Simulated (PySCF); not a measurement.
Several orderings of computed values.

Species are written as SMILES; each is one conformer at its optimised geometry, gas phase, non-relativistic unless stated; the electronic structure was computed with PySCF and density fitting.

Dipoles, sizes and rotational constants follow the conformer. The torsions of the flexible species, by atom-mapped SMILES:
- `[CH3:1][S:2][Si:3]([CH3:4])([CH3:5])[S:6][CH3:7]`: C1–S2–Si3–C4 -58°, S2–Si3–S6–C7 58°
- `[CH2:1]=[CH:2][P:3]([CH2:4][CH3:5])[C:6]([F:7])([F:8])[F:9]`: C1–C2–P3–C4 137°, C2–P3–C4–C5 -75°, C2–P3–C6–F7 -168°
- `[CH2:1]=[CH:2][N:3]([CH3:4])[N:5]([CH3:6])[CH:7]1[CH2:8][CH2:9]1`: C1–C2–N3–C4 -10°, C2–N3–N5–C6 -131°, N3–N5–C7–C8 -66°
- `[CH3:1][CH2:2][O:3][Si@@H:4]([SiH3:5])[O:6][CH3:7]`: C1–C2–O3–Si4 174°, C2–O3–Si4–Si5 60°, O3–Si4–O6–C7 -65°
- `[CH3:1][c:2]1[o:3][c:4]([C:5](=[O:6])[Cl:7])[cH:8][c:9]1[Cl:10]`: O3–C4–C5–O6 180°
- `[O:1]=[S:2](=[O:3])([Cl:4])[c:5]1[cH:6][cH:7][cH:8][cH:9][cH:10]1`: O1–S2–C5–C6 23°
- `[CH:1]#[C:2][Si:3]([CH3:4])([CH3:5])[NH:6][CH2:7][CH3:8]`: C2–Si3–N6–C7 -67°, Si3–N6–C7–C8 -151°
- `[CH2:1]=[CH:2]/[C:3]([CH3:4])=[P:5]/[CH2:6][CH2:7][C:8]([F:9])([F:10])[F:11]`: C1–C2–C3–C4 -3°, C3–P5–C6–C7 77°, P5–C6–C7–C8 -178°, C6–C7–C8–F9 -61°
- `[CH3:1][O:2][CH2:3][C@@:4]1([C:5]#[N:6])[O:7][C@H:8]1[CH2:9][F:10]`: C1–O2–C3–C4 -172°, O2–C3–C4–C5 85°, O7–C8–C9–F10 -120°

The conformers of `CC(C)C1=NN(C)CC1`, `C=C1C[Si@@H](C)N[C@H]1C`, `C/C=C\[C@H]1CC[SiH2]N1` and `CP(C1=CCCC1)C(F)(F)F` aren't listed.

(1) Rank by HOMO energy, lowest first (PBE0/pcSseg-1 at GFN2-xTB geometries).
A. `C=CP(CC)C(F)(F)F`
B. `C[C@H]1C(C[Si@@H](C)N1)=C`
C. `CS[Si](C)(C)SC`
D. `C=CN(C)N(C)C1CC1`
E. `CC(C)C1=NN(C)CC1`

(2) By how much do the two ends of that ranking differ?

(3) Rank by HOMO–LUMO gap, lowest first (PBE0/pcSseg-1 at GFN2-xTB geometries).
A. `CP(C1=CCCC1)C(F)(F)F`
B. `O=C(c1oc(c(c1)Cl)C)Cl`
C. `C=C1C[Si@@H](C)N[C@H]1C`
D. `C(/C)=C/[C@H]1CC[SiH2]N1`
E. `[Si@H]([SiH3])(OC)OCC`
F. `C[Si](C)(SC)SC`

(4) By how much do the two ends of that ranking differ?

(5) Rank by dipole moment, highest first (PBE0/pcSseg-1 at GFN2-xTB geometries).
A. `Cc1oc(C(=O)Cl)cc1Cl`
B. `C=C/C(C)=P/CCC(F)(F)F`
C. `S(C)[Si](C)(SC)C`
D. `FC(F)(F)P(CC)C=C`
E. `C#C[Si](C)(C)NCC`
F. `COC[C@@]1(C#N)O[C@H]1CF`
G. `CCO[Si@@H]([SiH3])OC`
H. `O=S(=O)(Cl)c1ccccc1`

(6) By how much do the two ends of that ranking differ?

(7) Rank by smallest rotational constant, lowest first (GFN2-xTB).
A. `Cc1oc(C(=O)Cl)cc1Cl`
B. `C=CP(CC)C(F)(F)F`
C. `O=S(=O)(Cl)C1=CC=CC=C1`
D. `C#C[Si](C)(C)NCC`
E. `CS[Si](C)(C)SC`
F. `C=C/C(C)=P/CCC(F)(F)F`

Results:

(1) A (-7.62 eV), C (-6.71 eV), B (-6.44 eV), D (-5.64 eV), E (-5.51 eV).

(2) By 2.11 eV, between `CC(C)C1=NN(C)CC1` and `C=CP(CC)C(F)(F)F`.

(3) B (5.12 eV), A (6.68 eV), C (6.80 eV), D (7.00 eV), F (7.30 eV), E (7.44 eV).

(4) By 2.32 eV, between `CCO[Si@@H]([SiH3])OC` and `Cc1oc(C(=O)Cl)cc1Cl`.

(5) H (5.26 D), F (4.67 D), A (4.10 D), D (2.73 D), B (2.09 D), G (1.35 D), E (0.69 D), C (0.42 D).

(6) By 4.84 D, between `O=S(=O)(Cl)c1ccccc1` and `CS[Si](C)(C)SC`.

(7) F (0.358 GHz), A (0.428 GHz), C (0.675 GHz), B (0.829 GHz), D (0.895 GHz), E (1.001 GHz).

Run times: 13 timed runs behind this (PBE0/pcSseg-1 NMR shielding; inputs of 14 to 23 atoms) took 20 s to 2.9 min of wall time each (median 48 s), on one thread of various AMD EPYC, Arm Neoverse and Intel Xeon processors (where recorded). Some hosts were shared with other jobs, which can slow a run.
